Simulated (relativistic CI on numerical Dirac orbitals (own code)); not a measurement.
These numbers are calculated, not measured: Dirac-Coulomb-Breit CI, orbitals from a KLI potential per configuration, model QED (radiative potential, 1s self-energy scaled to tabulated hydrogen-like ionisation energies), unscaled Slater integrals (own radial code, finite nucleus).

Configurations in the expansion (outside the closed core [Ne]): 3s², 3s3p, 3p², 3s3d, 3d², 3p3d, 3p4s, 3s4s, 3d4s, 3s4p, 3s4d, 3s4f, 3s5s, 3s5p, 4s², 3s5d, 3s5f, 3s5g, 3s6s, 3s6p, 3s6d. Levels of other configurations are missing.

At this charge energies of transitions that change n are usually good to better than 1 %, and those within a shell (Δn = 0) to a few per cent.

Outline of the computed level scheme of No XCI. Lowest level of each configuration: 3s² ¹S0 at 0.00 eV; 3s3p ³P°0 at 241.78 eV; 3p² ³P0 at 570.71 eV; 3s3d ³D1 at 2384.12 eV; 3p3d ³F°2 at 2640.69 eV; 3d² ³F2 at 4790.36 eV; 3s4s ³S1 at 7257.93 eV; 3s4p ³P°0 at 7381.74 eV; 3p4s ³P°0 at 7541.60 eV.

Some strong electric-dipole decays among the lowest 43 levels: 3s4s ¹S0 → 3s3p ¹P°1 (2.9e+14 s⁻¹); 3p4s ³P°0 → 3p² ³P1 (2.8e+14 s⁻¹); 3s4s ³S1 → 3s3p ³P°2 (2.4e+14 s⁻¹); 3s4p ³P°1 → 3s² ¹S0 (2.1e+14 s⁻¹); 3p4s ³P°1 → 3p² ¹D2 (1.4e+14 s⁻¹); 3s4p ¹P°1 → 3s² ¹S0 (1.1e+14 s⁻¹); 3p² ¹S0 → 3s3p ¹P°1 (9.5e+13 s⁻¹); 3p4s ³P°1 → 3s3d ³D2 (8.8e+13 s⁻¹).

LS names give the leading component of a level, which can be under half, so a name can repeat, a term be missing and a line seem to break the LS rules.

Time and hardware: the calculation behind this needed 1.2 s on one thread (processor not recorded).
